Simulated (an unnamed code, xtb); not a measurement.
PBE against PBE0 for CH4F2Si, multiplicity 1. Each level is taken at its own relaxed geometries (xtb for GFN2-xTB; the unnamed code for the rest; where no basis is named, def2-TZVP; correlated levels with the program's default frozen cores; DFT functionals carry a dispersion term only where D3 is named).

The structure compared is the lowest at PBE0 among those that both levels reach and that pass the checks made (modes over 15 cm⁻¹, clear bonding, no singlet with degenerate open orbitals and, where defined, T1 under 0.022 for singlets or 0.03 for open shells and <S²> within 0.1 of the pure value). Its geometry at PBE0:

```xyz
8

F      1.1593     1.5652    -0.5847
F      1.5097    -0.9311    -0.9947
C     -0.9760    -0.1468     0.0600
Si     0.8439     0.1188    -0.0022
H     -1.4484     0.5839     0.7209
H     -1.2055    -1.1466     0.4367
H     -1.4162    -0.0452    -0.9348
H      1.5332     0.0019     1.2987
```
Charge 0, spin multiplicity 1.

```tsv
quantity	GFN2-xTB	PBE	PBE0	MP2
FC[SiH2]F (C1) above C[SiH](F)F (Cs) (kcal/mol)	44.6	?	65.0	70.2
FC(F)[SiH3] (Cs) above C[SiH](F)F (Cs) (kcal/mol)	83.9	?	108.2	117.7
mean C–H bond (Å)	1.087	?	1.093	1.091
mean C–Si bond (Å)	1.882	?	1.840	1.842
mean F–Si bond (Å)	1.601	?	1.591	1.594
mean Si–H bond (Å)	1.443	?	1.477	1.469
highest mode (cm⁻¹)	3050	?	3144	3174
harmonic zero-point energy (kcal/mol)	31.47	?	32.27	32.71
```

Problem. Estimate the withheld PBE values from the levels shown.

Solution. 
- FC[SiH2]F (C1) above C[SiH](F)F (Cs) (kcal/mol), PBE: 63.1
- FC(F)[SiH3] (Cs) above C[SiH](F)F (Cs) (kcal/mol), PBE: 104.4
- mean C–H bond (Å), PBE: 1.100
- mean C–Si bond (Å), PBE: 1.852
- mean F–Si bond (Å), PBE: 1.610
- mean Si–H bond (Å), PBE: 1.487
- highest mode (cm⁻¹), PBE: 3064
- harmonic zero-point energy (kcal/mol), PBE: 31.29

PBE − PBE0: FC[SiH2]F (C1) above C[SiH](F)F (Cs) (kcal/mol) -2.0; FC(F)[SiH3] (Cs) above C[SiH](F)F (Cs) (kcal/mol) -3.8; mean C–H bond (Å) +0.007; mean C–Si bond (Å) +0.011; mean F–Si bond (Å) +0.019; mean Si–H bond (Å) +0.010; highest mode (cm⁻¹) -80; harmonic zero-point energy (kcal/mol) -0.98.

Energy differences are electronic, without zero-point terms. The ab initio and DFT runs are restricted. MP2 started from a stationary point reached with PBE0/def2-TZVP. Only some starts were tried; other isomers or loose complexes may lie lower. Modes are matched by rank, not by symmetry. 

PBE0 is itself an approximate functional, so these are differences between two approximations. Differences are taken before rounding.
Bonds are judged by distance (1.2 times the sum of covalent radii, 1.32 for bridging hydrogen, 1.5 where pieces are held stiffly; atoms across a flat four-ring of two O, N, S or halogen bridges, and doubly bridged s-block atoms, are not joined).
